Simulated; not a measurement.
Neutral europium, configuration [Xe] 4f7 6s1 6p1 (not the ground configuration).

All-electron calculation, non-relativistic Kohn-Sham, BLYP, spin-unpolarised, spherical densities, point nucleus; relativity is left out, which matters for an element this heavy. Program: a radial shooting solver on a logarithmic mesh with Libxc functionals.

Energy parts (hartree):
total: -10426.7825
kinetic: 10424.0082
electron-nucleus: -24738.8224
Hartree: 4121.5989
exchange-correlation: -233.5671

Orbitals (lengths in bohr, moments of r in powers of bohr; r(90%) holds 90 % of the orbital's charge):
| orbital | occ. | eigenvalue (hartree) | r(90%) | <r> | <r^2> |
|---|---|---|---|---|---|
| 1s | 2 | -1674.025 | 0.0428 | 0.02408 | 0.0007753 |
| 2s | 2 | -265.4529 | 0.157 | 0.1026 | 0.01235 |
| 2p | 6 | -252.3365 | 0.141 | 0.08705 | 0.009192 |
| 3s | 2 | -58.15276 | 0.388 | 0.2655 | 0.08033 |
| 3p | 6 | -52.33957 | 0.381 | 0.2552 | 0.07532 |
| 3d | 10 | -41.50425 | 0.353 | 0.2269 | 0.06040 |
| 4s | 2 | -11.32687 | 0.862 | 0.6005 | 0.4066 |
| 4p | 6 | -9.07295 | 0.895 | 0.6155 | 0.4306 |
| 4d | 10 | -5.06680 | 0.983 | 0.6546 | 0.4970 |
| 5s | 2 | -1.47300 | 2.13 | 1.474 | 2.447 |
| 5p | 6 | -0.88168 | 2.46 | 1.673 | 3.187 |
| 4f | 7 | -0.25724 | 1.58 | 0.9122 | 1.120 |
| 6s | 1 | -0.14257 | 6.45 | 4.372 | 21.71 |
| 6p | 1 | -0.06039 | 8.79 | 5.848 | 39.29 |

The highest occupied level is 6p at -1.643 eV. Summed over all electrons, <r^2> = 102.5 bohr^2, which gives a Langevin (diamagnetic) susceptibility term of -81.2 x 10^-6 cm^3/mol. The electron density at the nucleus is 1.779e+05 e/bohr^3.

Cost: the run behind this took 0.11 s of wall time on one thread of AMD EPYC 7R43. The host was shared with other jobs, which can slow a run.
